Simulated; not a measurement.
Values are calculated unless marked as measured or tabulated.
Problem. Cf35+, configuration [Kr] 4d10 4f14 5s2 5p1 (the NIST ground configuration). Code: a radial shooting solver on a logarithmic mesh with Libxc functionals. Model: Dirac Kohn-Sham, LB94 model potential, spin-unpolarised, spherical densities, finite nucleus; open shells fill j = l - 1/2 first; Fermi nuclear charge, rms radius 5.84 fm (estimated from 0.836 A^(1/3) + 0.57 fm). Some entries of the table are withheld. Estimate them.

| orbital | occ. | eigenvalue (hartree) | <1/r> (bohr^-1) |
|---|---|---|---|
| 1s1/2 | 2 | -5022.484 | 137.9 |
| 2s1/2 | 2 | -996.0310 | 35.43 |
| 2p1/2 | 2 | -966.1752 | 35.53 |
| 2p3/2 | 4 | -771.1174 | 24.58 |
| 3s1/2 | 2 | -286.8570 | 12.81 |
| 3p1/2 | 2 | -272.7865 | 12.75 |
| 3p3/2 | 4 | -226.9691 | 9.847 |
| 3d3/2 | 4 | (1) | 9.757 |
| 3d5/2 | 6 | (2) | 9.211 |
| 4s1/2 | 2 | -104.4125 | 5.534 |
| 4p1/2 | 2 | (3) | 5.445 |
| 4p3/2 | 4 | (4) | 4.445 |
| 4d3/2 | 4 | (5) | (6) |
| 4d5/2 | 6 | (7) | (8) |
| 4f5/2 | 6 | (9) | 3.889 |
| 4f7/2 | 8 | (10) | 3.818 |
| 5s1/2 | 2 | -51.30955 | 2.756 |
| 5p1/2 | 1 | -48.41551 | 2.684 |
| 5p3/2 | 0 | -44.20952 | 2.332 |

Solution. 
(1) 3d3/2 eigenvalue (hartree): -204.5048
(2) 3d5/2 eigenvalue (hartree): -195.5330
(3) 4p1/2 eigenvalue (hartree): -97.86338
(4) 4p3/2 eigenvalue (hartree): -85.32633
(5) 4d3/2 eigenvalue (hartree): -74.84066
(6) 4d3/2 <1/r> (bohr^-1): 4.291
(7) 4d5/2 eigenvalue (hartree): -72.54946
(8) 4d5/2 <1/r> (bohr^-1): 4.100
(9) 4f5/2 eigenvalue (hartree): -58.81504
(10) 4f7/2 eigenvalue (hartree): -58.16337

The run behind this took 0.18 s of wall time on one thread (processor not recorded).
